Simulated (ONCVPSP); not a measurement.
**PBE ONCV dataset for palladium (Pd), scalar-relativistic all-electron reference.**

ONCVPSP 4.0.1 was run on this input:

```
# ATOM AND REFERENCE CONFIGURATION
# atsym  z   nc   nv     iexc    psfile
  Pd 46.00    7    2        4      upf
#
#   n    l    f
    1    0    2.00
    2    0    2.00
    2    1    6.00
    3    0    2.00
    3    1    6.00
    3    2   10.00
    4    0    2.00
    4    1    6.00
    4    2   10.00
#
# PSEUDOPOTENTIAL AND OPTIMIZATION
# lmax
    2
#
#   l,   rc,      ep,       ncon, nbas, qcut
    0    1.45    0.42    4    8    5.00
    1    1.50    0.00    4    8   11.30
    2    1.85    0.00    4    8    8.70
#
# LOCAL POTENTIAL
# lloc, lpopt,  rc(5),   dvloc0
    4    5    1.00    1.00
#
# VANDERBILT-KLEINMAN-BYLANDER PROJECTORs
# l, nproj, debl
    0    2    1.90
    1    3    0.70
    2    2    3.00
#
# MODEL CORE CHARGE
# icmod, fcfact, rcfact
    0    0.00    0.00
#
# LOG DERIVATIVE ANALYSIS
# epsh1, epsh2, depsh
   -3.00    5.00    0.02
#
# OUTPUT GRID
# rlmax, drl
    6.00    0.01
#
# TEST CONFIGURATIONS
# ncnf
    4
# nvcnf
#   n    l    f
    2
    4    1    6.00
    4    2    9.00
#
    2
    4    1    6.00
    4    2    8.00
#
    2
    4    1    6.00
    4    2    7.00
#
    2
    4    1    5.00
    4    2   10.00
#
```

Command:

```bash
oncvpsp.x < Pd.dat > Pd.out
```

Output (shortened: citation, most of the input echo, consistency checks and plot data are left out):

```
ONCVPSP  (Optimized Norm-Conservinng Vanderbilt PSeudopotential)
scalar-relativistic version 4.0.1

#   n    l    f        energy (Ha)
    1    0    2.00    -8.8809807E+02
    2    0    2.00    -1.2966141E+02
    2    1    6.00    -1.1624568E+02
    3    0    2.00    -2.3374806E+01
    3    1    6.00    -1.8965080E+01
    3    2   10.00    -1.1962057E+01
    4    0    2.00    -3.1358850E+00
    4    1    6.00    -1.8815280E+00
    4    2   10.00    -1.4875187E-01

Reference configufation results
  iterations    33
  all-electron total energy (Ha)   -5.04589139D+03

Begin loop to  construct optimized pseudo wave functions
and semi-local pseudopoentials for all angular momenta

   Wellstate for l =  0  n =  6
     eigenvalue =   0.4200
     asymptotic potential =   0.9200
     half-point radius =  6.3167

   Wellstate for l =  0  n =  6
     eigenvalue =   2.3200
     asymptotic potential =   2.8200
     half-point radius =  2.7946

Calculating optimized projector #   1

 for l=   0

    Fraction of norm inside rc  0.029829
    Optimizing pswf for qcut=   4.99 a_B^-1,  ecut=  12.45 Ha

optimize: ERROR ps0norm > uunorm, code will stop
```

The run stopped because the continuity conditions at rc already need more norm inside rc than the all-electron wave has, so norm conservation cannot be met.

The run took about 0.46 s on one core of a shared server CPU.
